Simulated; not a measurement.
Reactions of `FC(F)=[CH][GeH3]`.

Program: an electronic-structure code. Geometries: PBE0-D4/def2-TZVP. ΔE: electronic, gas phase. CCSD(T)/CBS is the MP2 limit (def2-TZVPP, def2-QZVPP) plus CCSD(T) − MP2 in def2-TZVPP, frozen cores. This one scheme is used for every species. Double bonds are as drawn, so ΔE can hold a change between cis and trans. For Ge outer-core shells are correlated without core-valence functions, which leaves a few kJ/mol of doubt a bond. Scalar relativity is left out up to krypton. Each species was taken in one conformer, which may not be the lowest.

(1) Order these by ΔE at CCSD(T)/CBS, lowest first. (Best estimate.)
A. `FC(F)=[CH][GeH3]` + `N=C=S` → `S=C=[N][GeH3]` + `C=C(F)F`
B. `FC(F)=[CH][GeH3]` + `C#CC(O)Cl` → `C#C[CH](O)[GeH3]` + `FC(F)=CCl`
C. `FC(F)=[CH][GeH3]` + NH₃ → `NC=C(F)F` + GeH₄
D. `FC(F)=[CH][GeH3]` → `F[C@H]1[CH2][Ge@@H]1[F]`
E. `FC(F)=[CH][GeH3]` + HCl → `FC(F)=CCl` + GeH₄
F. `FC(F)=[CH][GeH3]` + `F/C=C/Cl` → `F/C=[CH]/[GeH3]` + `FC(F)=CCl`
G. `FC(F)=[CH][GeH3]` → `C=C(F)F` + `[GeH2]`
H. `FC(F)=[CH][GeH3]` + H₂ → `F/C=[CH]/[GeH3]` + H–F

Largest T1 diagnostic: 0.019, for `N=C=S`.

Results:

(1) H (-84.7 kJ/mol), A (-56.7 kJ/mol), D (-27.0 kJ/mol), F (+9.4 kJ/mol), B (+45.7 kJ/mol), C (+67.9 kJ/mol), E (+78.1 kJ/mol), G (+163.2 kJ/mol).

Wall-clock times of runs on species here: CCSD(T)/def2-TZVPP single point (17 runs), 0.1 s to 5 min each. They ran on 2 to 4 threads of various AMD EPYC, Arm Neoverse and Intel Xeon processors (where recorded), plus one NVIDIA H100 GPU for one of the runs. Some shared hosts and GPUs; development build.
